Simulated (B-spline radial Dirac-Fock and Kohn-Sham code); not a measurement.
The computed values come from a B-spline atomic structure program: a relativistic independent-particle model: LDA orbitals of the hole state, radiative multipoles to third order, Auger rates from the Coulomb interaction with a continuum orbital, Dirac-Fock energies. Free neutral atoms.

Q: Order these holes by fluorescence yield, smallest first.
A. Si K (1s)
B. Rg M4 (3d3/2)
C. Md L3 (2p3/2)
D. V L3 (2p3/2)
E. Pt L3 (2p3/2)

A: D (0.00205), A (0.0505), B (0.0954), E (0.300), C (0.520).
